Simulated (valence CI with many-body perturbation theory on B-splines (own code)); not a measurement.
Ts⁴⁶⁺: calculated level list

Computed by configuration interaction combined with many-body perturbation theory (CI+MBPT): three valence electrons over a frozen Dirac-Fock core [Xe] 4f14, a basis of 9 s, 9 p, 10 d, 8 f, 5 g, 3 h, 1 i functions for each j, with the one-electron correlation potential Σ1, the two-electron term Σ2, the three-electron term Σ3, Breit, model QED; selected CI, second order for the rest (own B-spline code, finite nucleus).

No measured spectrum was set against this ion. As an estimate, large intervals hold to a few tenths of a per cent, small ones and those within an open d or f shell to about a per cent. The list stops below the first excitations out of the core. Only levels of the ground parity were solved; by the run's estimate the other parity begins above the list, which can be wrong where configurations are misplaced. The start configuration was taken from a lighter ion of the sequence.

Levels 1 to 16 of 16, with energies above the lowest level, (5d3/2^3) J=3/2. "Leading %" is the weight of the configuration and term that name the level; weights of strongly mixed levels are sums over their largest components and can fall short. In the jj column 3d3/2^4 stands for four electrons in 3d with j = 3/2. Lifetimes count E1, E2, E3, M1 and M2 decay at the calculated energies, and are blank where another channel may lead or the interval is too uncertain; long ones can be off by a factor of two.

```csv
No.,Configuration,Term,J,E (cm⁻¹),Leading %,Lifetime,Leading jj
1,5d3,2D,3/2,0,43,,5d3/2^3 (100 %)
2,5d3,4F,5/2,404990,78,707 ns,5d3/2^2 5d5/2 (100 %)
3,5d3,4P,3/2,419300,38,913 ns,5d3/2^2 5d5/2 (100 %)
4,5d3,2H,9/2,435250,50,,5d3/2^2 5d5/2 (100 %)
5,5d3,4P,1/2,435370,55,2.41 μs,5d3/2^2 5d5/2 (100 %)
6,5d3,2G,7/2,436390,51,177 μs,5d3/2^2 5d5/2 (99 %)
7,5d3,2D,5/2,503320,52,10.4 μs,5d3/2^2 5d5/2 (99 %)
8,5d3,4F,7/2,834760,73,422 ns,5d3/2 5d5/2^2 (100 %)
9,5d3,4F,9/2,850940,47,711 ns,5d3/2 5d5/2^2 (100 %)
10,5d3,4P,3/2,861210,40,392 ns,5d3/2 5d5/2^2 (100 %)
11,5d3,2P,1/2,869760,55,571 ns,5d3/2 5d5/2^2 (100 %)
12,5d3,4P,5/2,870120,50,657 ns,5d3/2 5d5/2^2 (99 %)
13,5d3,2H,11/2,877610,100,1.88 μs,5d3/2 5d5/2^2 (100 %)
14,5d3,2F,7/2,899410,73,1.47 μs,5d3/2 5d5/2^2 (100 %)
15,5d3,2F,5/2,900550,45,1.15 μs,5d3/2 5d5/2^2 (99 %)
16,5d3,2D,3/2,956900,85,891 ns,5d3/2 5d5/2^2 (99 %)
```

The ionisation energy to 5d2 3F_2 of the next ion comes out as 1863.5 eV. All 16 levels together are meant to be complete up to 1181600 cm⁻¹.

The run behind this took 73 s (wall time) on one thread of Arm Neoverse V1. The host was shared, so the time is rough.
